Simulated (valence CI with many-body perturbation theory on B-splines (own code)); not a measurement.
# Hyperfine factors and g values of Mc83+

Computed by configuration interaction combined with many-body perturbation theory (CI+MBPT): four valence electrons over a frozen Dirac-Fock core [Ar] 3d10, a basis of 11 s, 11 p, 10 d, 8 f, 5 g, 2 h functions for each j, with the one-electron correlation potential Σ1, the two-electron term Σ2, the three-electron term Σ3, Breit, model QED; selected CI, second order for the rest, scaled by the run's own slope (own B-spline code, finite nucleus).

The last digits are not significant, and no measured levels were compared; by estimate large intervals hold to a few tenths of a per cent, small ones and those within an open d or f shell to about a per cent. Among the levels kept, up to 480 cm⁻¹ of a level comes from second order outside the variational space, and about a tenth of that is noise between levels of different J, which matters for small intervals. The list stops below the first excitations out of the core. The start configuration was taken from a lighter ion of the sequence.

A/g_I is the dipole constant over the nuclear g factor μ/I (μ in nuclear magnetons, uniformly magnetised nucleus), B/Q the quadrupole constant per barn. Both hold the static response of the core; the bare values leave it out. Large factors of s and p1/2 electrons are usually good to 5 to 10 %; those of open d and f shells near neutrality can be off by tens of per cent, and small factors of p3/2, d and f electrons come from cancelling terms and can be off by a factor of two or in sign, in half-filled shells by more. B is blank for J = 1/2, where it vanishes, and for nearly pure S terms. Energies count from the lowest level. Levels with J = 0 are left out.

Levels are named by their leading jj configuration (3d3/2^4 stands for four electrons in 3d with j = 3/2), which in mixed levels can hold well under half, so a name can repeat and another be missing. Letters in brackets count levels of one name in rising energy.

```tsv
Level	E (Ry)	g	A/g_I (MHz)	A/g_I bare	B/Q (MHz/b)	B/Q bare
(4s^2 4p1/2 4p3/2) J=1	81.91	1.487	-2630000	-2570000	413000	405000
(4s^2 4p1/2 4p3/2) J=2	82.42	1.151	3290000	3210000	801000	784000
(4s 4p1/2^2 4p3/2) J=2	97.91	1.492	6810000	6640000	807000	790000
(4s 4p1/2^2 4p3/2) J=1	99.74	1.123	-6000000	-5870000	436000	426000
(4s^2 4p1/2 4d3/2) J=2	104.46	0.748	3180000	3110000	174000	172000
(4s^2 4p1/2 4d3/2) J=1	107.13	0.837	-2970000	-2900000	88900	87700
(4s^2 4p1/2 4d5/2) J=2	120.12	1.277	-1910000	-1860000	111000	108000
(4s^2 4p1/2 4d5/2) J=3	120.32	1.096	2080000	2030000	124000	120000
(4s 4p1/2^2 4d3/2) J=1	120.63	0.473	-6370000	-6210000	79500	78500
(4s 4p1/2^2 4d3/2) J=2	121.22	1.096	6700000	6540000	157000	155000
(4s 4p1/2^2 4d5/2) J=3	135.95	1.323	4390000	4290000	122000	118000
(4s 4p1/2^2 4d5/2) J=2	137.05	1.040	-4290000	-4180000	99900	97100
(4s^2 4p1/2 4f5/2) J=3	143.60	0.809	2050000	2010000	46500	40900
(4s^2 4p1/2 4f5/2) J=2	144.57	0.876	-1990000	-1940000	25700	21600
(4s^2 4p1/2 4f7/2) J=3	148.82	1.191	-1430000	-1400000	35300	26800
(4s^2 4p1/2 4f7/2) J=4	148.89	1.070	1540000	1500000	32900	23500
(4s 4p1/2^2 4f5/2) J=2	159.82	0.647	-4350000	-4240000	18400	14300
(4s 4p1/2^2 4f5/2) J=3	160.08	1.043	4380000	4280000	25400	20300
(4s 4p1/2^2 4f7/2) J=4	164.77	1.240	3320000	3240000	18000	8820
(4s^2 4p3/2^2) J=2	164.85	1.316	335000	321000	28700	28100
(4s 4p1/2^2 4f7/2) J=3	165.34	1.013	-3230000	-3150000	16600	8400
(4s 4p1/2 4p3/2^2) J=2 [a]	179.02	1.546	3570000	3480000	80400	78800
(4s 4p1/2 4p3/2^2) J=3	180.34	1.314	6590000	6420000	12100	12100
(4s 4p1/2 4p3/2^2) J=1 [a]	182.17	1.302	4640000	4520000	-559000	-547000
(4s 4p1/2 4p3/2^2) J=2 [b]	182.22	1.084	389000	374000	-40100	-39400
(4s 4p1/2 4p3/2^2) J=1 [b]	182.45	1.322	5380000	5240000	482000	472000
(4s^2 4p3/2 4d3/2) J=2	188.62	1.048	147000	143000	-16300	-16000
(4s^2 4p3/2 4d3/2) J=3	188.80	1.061	301000	294000	967000	948000
(4s^2 4p3/2 4d3/2) J=1	188.92	1.075	343000	335000	-394000	-387000
(4p1/2^2 4p3/2^2) J=2	198.13	1.302	537000	515000	29600	29100
(4s 4p1/2 4p3/2 4d3/2) J=1 [a]	201.23	1.089	2160000	2100000	-379000	-372000
(4s 4p1/2 4p3/2 4d3/2) J=2 [a]	201.31	1.055	1820000	1780000	-110000	-107000
(4s^2 4p3/2 4d5/2) J=4	201.51	1.235	163000	159000	978000	956000
(4s 4p1/2 4p3/2 4d3/2) J=3 [a]	201.71	1.103	3780000	3680000	379000	371000
```

Run time: the run behind this needed 2.2 min of wall time on one thread of Arm Neoverse V2. The host was shared with other jobs, which can slow a run.
